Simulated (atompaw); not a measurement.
**How hard is this Zn PAW (atompaw) potential?**

atompaw 4.2.0.5 input, output lines left out:

```
Zn 30
GGA-PBESOL scalarrelativistic loggrid 1500 logderivrange -11 5 401
4 4 3 0 0 0
4 1 0
0 0 0
c
c
v
v
c
v
v
v
2
1.50 1.20 1.15 1.40
n
n
y
-0.3
n
custom rrkj vanderbiltortho besselshape
3 -0.5 ultrasoft
0.80
1.40
0.90
1.50
1.50
1.50
```

The pseudo-atom Hamiltonian at the reference potential is diagonalised in spherical Bessel functions j_l(qr) that vanish at 20 bohr, with q² up to the cutoff. All-electron valence levels (Ry): 3s -9.4757, 4s -0.4409, 3p -6.1192, 4p -0.0790, 3d -0.7474.

Question: How do the lowest levels (Ry) of each channel move with the cutoff, and are there ghosts?

Answer:

```csv
cutoff (Ry),s #1,s #2,s #3,p #1,p #2,d #1,d #2,f #1,Σ f·Δε (mRy)
8,-8.2930,-0.2250,0.0247,-0.0732,0.0520,0.0665,0.1527,0.1146,47211.0
15,-8.9501,-0.2757,0.0198,-0.0783,0.0511,0.0632,0.1242,0.1146,45732.5
21,-9.1614,-0.3126,0.0167,-0.0789,0.0510,-0.3487,0.0682,0.1146,41113.1
30,-9.3001,-0.3637,0.0126,-2.3611,-0.0789,-0.6620,0.0677,0.1146,23907.5
45,-9.4384,-0.4339,0.0077,-5.5064,-0.0790,-0.7458,0.0676,0.1146,3780.1
60,-9.4678,-0.4402,0.0073,-5.9665,-0.0790,-0.7468,0.0676,0.1146,938.2
80,-9.4736,-0.4406,0.0072,-6.1034,-0.0790,-0.7473,0.0676,0.1146,99.6
100,-9.4750,-0.4408,0.0072,-6.1175,-0.0790,-0.7474,0.0676,0.1146,11.3
140,-9.4752,-0.4409,0.0072,-6.1182,-0.0790,-0.7474,0.0676,0.1146,6.1
200,-9.4754,-0.4409,0.0072,-6.1190,-0.0790,-0.7474,0.0676,0.1146,0.8
260,-9.4754,-0.4409,0.0072,-6.1190,-0.0790,-0.7474,0.0676,0.1146,0.4
400,-9.4755,-0.4409,0.0072,-6.1191,-0.0790,-0.7474,0.0676,0.1146,0.0
```

Result: no extra level below or beside the all-electron valence levels (s, p, d, f tested); 10 mRy is reached at 110 Ry and 1 mRy at 200 Ry.

Cost: the atompaw run behind this took 5.6 s of wall time on one thread (processor not recorded).
